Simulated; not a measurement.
Values are calculated unless marked as measured or tabulated.
Question: Spin polarisation of the 3d1 shell in the titanium ion Ti3+. Start: [Ar] 3d(up 0.5, down 0.5); electrons of 3d are moved from spin down to spin up, other shells keep equal spins. Level of theory: scalar-relativistic Kohn-Sham, r2SCAN, spin-polarised, spherical densities, finite nucleus; meta-GGA in the generalised Kohn-Sham scheme; Fermi nuclear charge, rms radius of each element as measured or else 0.836 A^(1/3) + 0.57 fm (a radial shooting solver on a logarithmic mesh with Libxc functionals). Estimate the energy gained and the exchange splitting at a moment of 1 Bohr magnetons.

Answer: At moment 1 the spin-polarisation energy is -0.393 eV and the 3d exchange splitting 1.610 eV, that is 1.610 eV per Bohr magneton; E = -I m^2/4 would give I = 1.571 eV.

Time and hardware: of two timed runs behind this, the shorter took 0.1 s of wall time and the longer 0.11 s, on one thread (processor not recorded).
